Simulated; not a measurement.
The numbers below are computed, except where a source is named.
At22+, 63 electrons, occupied as [Kr] 4d10 4f14 5s2 5p1 (the NIST ground configuration). Code: a radial shooting solver on a logarithmic mesh with Libxc functionals. Model: scalar-relativistic Kohn-Sham, SCAN, spin-polarised, spherical densities, finite nucleus; open shells are filled with parallel spins first (spin-orbit coupling, left out, can overturn this in heavy ions); meta-GGA in the generalised Kohn-Sham scheme; Fermi nuclear charge, rms radius 5.5391 fm. Some entries of the table are withheld. Estimate them.

orbital,occ.,eigenvalue (hartree),<1/r> (bohr^-1)
1s up,1,-3547.057,107.2
1s down,1,-3547.048,107.2
2s up,1,-660.5886,25.24
2s down,1,-660.5827,25.24
2p up,3,-564.8686,21.87
2p down,3,-564.8595,21.87
3s up,1,-176.3501,9.360
3s down,1,-176.3434,9.359
3p up,3,-149.0424,8.388
3p down,3,-149.0343,8.388
3d up,5,-122.4170,7.841
3d down,5,-122.4076,7.841
4s up,1,-56.25789,4.059
4s down,1,-56.24862,4.058
4p up,3,-47.21966,3.643
4p down,3,-47.21164,3.643
4d up,5,-37.11302,3.298
4d down,5,-37.09931,3.300
4f up,7,(1),2.961
4f down,7,(2),2.965
5s up,1,-24.36176,1.917
5s down,1,-24.19572,1.924
5p up,1,-21.27249,1.741

Answer. 
(1) 4f up eigenvalue (hartree): -26.09430
(2) 4f down eigenvalue (hartree): -26.07294

Time and hardware: the run behind this took 0.26 s of wall time on one thread (processor not recorded).
